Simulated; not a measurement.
# Molecular dynamics of NaTh$_{18}$

Input:

```yaml
crystal:
  lattice:
    - [15.24, 0.0, 0.0]
    - [0.0, 7.184205, 0.0]
    - [0.0, 0.0, 15.592102]
  atoms:
    - { symbol: Th, position: [0.0, 0.0, 0.064135] }
    - { symbol: Th, position: [0.3333333, 0.0, 0.064135] }
    - { symbol: Th, position: [0.6666667, 0.0, 0.064135] }
    - { symbol: Th, position: [0.0, 0.5, 0.064135] }
    - { symbol: Th, position: [0.3333333, 0.5, 0.064135] }
    - { symbol: Th, position: [0.6666667, 0.5, 0.064135] }
    - { symbol: Th, position: [0.12589265, 0.25061807, 0.19031218] }
    - { symbol: Th, position: [0.50939938, 0.28274352, 0.19617666] }
    - { symbol: Th, position: [0.82671381, 0.25727609, 0.16590992] }
    - { symbol: Th, position: [0.13743916, 0.76889067, 0.21118414] }
    - { symbol: Th, position: [0.554628, 0.82313958, 0.2275338] }
    - { symbol: Th, position: [0.81213784, 0.72082365, 0.18674477] }
    - { symbol: Th, position: [-0.05230819, -0.08202847, 0.31992509] }
    - { symbol: Th, position: [0.31602674, 0.10805134, 0.29976604] }
    - { symbol: Th, position: [0.72153599, 0.05222595, 0.32227053] }
    - { symbol: Th, position: [-0.05188537, 0.38562182, 0.32597728] }
    - { symbol: Th, position: [0.34740345, 0.59955759, 0.30307094] }
    - { symbol: Th, position: [0.67995147, 0.48668667, 0.3281338] }
    - { symbol: Na, position: [0.12165488, 0.62605423, 0.43942949] }
basis:
  ecutwfc: 420.0
kpoints:
  mp_grid: { grid: [1, 2, 1] }
hamiltonian:
  xc: pbe
scf:
  occupations: { method: fermi_dirac, width: 0.05 }
  lower_state_search: "off"
md:
  timestep: 2
  n_steps: 300
  ensemble: nve
  temperature: 2400.0
  initial_velocities: maxwell_boltzmann
  seed: 334606
  constraints: [{ sites: [0, 1, 2, 3, 4, 5] }]
```

Launched with:

```bash
$ dft run input.yaml --threads 4 --pin off --max-ram 10240MiB --backend cpu --events-out ev --progress --plain --runs-dir out
```

It goes on from the last frame of an earlier run, with new velocities.

Output, in part (step lines):

```
md step     0: t =     0.00 fs  T =  2400.0 K  F+E_penalty+E_count = -239670.71603839 eV  E_kin = 4.032912 eV  conserved = -239666.68312642 eV  (12 SCF iters)
md step     1: t =     2.00 fs  T =  2386.9 K  F+E_penalty+E_count = -239670.69399029 eV  E_kin = 4.010869 eV  conserved = -239666.68312098 eV  (10 SCF iters)
md step     2: t =     4.00 fs  T =  2372.3 K  F+E_penalty+E_count = -239670.66940785 eV  E_kin = 3.986293 eV  conserved = -239666.68311477 eV  (10 SCF iters)
md step     3: t =     6.00 fs  T =  2356.2 K  F+E_penalty+E_count = -239670.64236008 eV  E_kin = 3.959252 eV  conserved = -239666.68310843 eV  (10 SCF iters)
md step     4: t =     8.00 fs  T =  2338.7 K  F+E_penalty+E_count = -239670.61292598 eV  E_kin = 3.929824 eV  conserved = -239666.68310193 eV  (10 SCF iters)
md step     5: t =    10.00 fs  T =  2319.8 K  F+E_penalty+E_count = -239670.58119414 eV  E_kin = 3.898099 eV  conserved = -239666.68309502 eV  (2 SCF iters)
md step     6: t =    12.00 fs  T =  2299.6 K  F+E_penalty+E_count = -239670.54726252 eV  E_kin = 3.864175 eV  conserved = -239666.68308732 eV  (3 SCF iters)
md step     7: t =    14.00 fs  T =  2278.2 K  F+E_penalty+E_count = -239670.51123808 eV  E_kin = 3.828159 eV  conserved = -239666.68307899 eV  (3 SCF iters)
[... lines left out ...]
md step   300: t =   600.00 fs  T =  2683.6 K  F+E_penalty+E_count = -239671.19250440 eV  E_kin = 4.509422 eV  conserved = -239666.68308220 eV  (10 SCF iters)
```

The steps, from the saved trajectory:

```
time (fs)  T (K)  potential energy less start (eV)  conserved less start (meV/atom)
        0   2400                             0.000                             0.00
       20   2207                             0.324                             0.00
       40   1924                             0.801                             0.01
       60   1646                             1.266                             0.02
       80   1468                             1.567                             0.02
      100   1446                             1.603                             0.02
      120   1591                             1.359                             0.02
      140   1850                             0.925                             0.01
      160   2155                             0.412                             0.01
      180   2456                            -0.095                             0.01
      200   2721                            -0.539                             0.01
      220   2899                            -0.839                             0.00
      240   2934                            -0.898                             0.00
      260   2812                            -0.693                             0.00
      280   2586                            -0.312                             0.01
      300   2347                             0.089                             0.01
      320   2177                             0.375                             0.01
      340   2100                             0.504                             0.01
      360   2076                             0.544                             0.01
      380   2028                             0.626                             0.00
      400   1926                             0.797                             0.01
      420   1777                             1.047                             0.01
      440   1596                             1.351                             0.01
      460   1448                             1.600                             0.01
      480   1414                             1.658                             0.02
      500   1543                             1.441                             0.02
      520   1838                             0.945                             0.01
      540   2209                             0.320                             0.00
      560   2522                            -0.205                             0.00
      580   2677                            -0.466                             0.00
      600   2684                            -0.476                             0.00
```

The run went to its last step. The conserved energy stayed within 0.02 meV per atom of its start (net change 0.0023 meV per atom), so the integration is sound. A run of 0.6 ps of so small a system gives no equilibrium averages. Limits of this set-up: coarse k mesh, thin slab, slab without dipole correction, a typed lattice constant that wasn't relaxed here.

Mean squared displacements from the first frame to the last: Th 1.20 Å², Na 11.99 Å².

Last frame:

```xyz
19
Lattice="15.2400 0.0000 0.0000 0.0000 7.1842 0.0000 0.0000 0.0000 15.5921" Properties=species:S:1:pos:R:3
Th 0.000 0.000 1.000
Th 5.080 0.000 1.000
Th 10.160 0.000 1.000
Th 0.000 3.592 1.000
Th 5.080 3.592 1.000
Th 10.160 3.592 1.000
Th 2.292 1.862 1.822
Th 7.692 2.057 1.982
Th 12.676 1.944 2.972
Th 2.774 5.350 1.955
Th 7.611 5.664 2.041
Th 12.719 5.263 2.890
Th 0.571 0.332 4.325
Th 5.092 0.728 4.015
Th 9.657 1.169 4.606
Th 0.898 3.386 4.331
Th 5.974 4.247 4.237
Th 9.771 4.645 4.163
Na 2.855 1.221 7.348
```

Time of the run: 29 min on 4 threads of Intel(R) Xeon(R) Platinum 8488C (Sapphire Rapids) (shared host), peak memory 3.3 GiB.
